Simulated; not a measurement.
The gradient vanishes at this geometry of [Si(OH)4]+ (point group C2).

```xyz
9

O      0.6808     1.2276    -0.8419
Si     0.1068     0.0185     0.0038
O     -1.2348     0.4845     0.8898
O     -0.9323    -0.8656    -0.9663
O      0.9984    -0.9342     0.9006
H      1.4276     1.8018    -0.6434
H     -1.5675    -0.0879     1.6080
H     -1.3888    -0.4320    -1.7132
H      1.9097    -1.2125     0.7627
```
Charge +1, spin multiplicity 2.

### Question
A frequency calculation with r2SCAN/def2-TZVP, unrestricted follows. What does it show?

### Answer
Minimum. Harmonic wavenumbers (cm⁻¹): 181, 212, 232, 294, 300, 305, 326, 409, 592, 648, 674, 677 (the lowest ones). No other multiplicity that converged ends lower. At this point <S²> = 0.76.
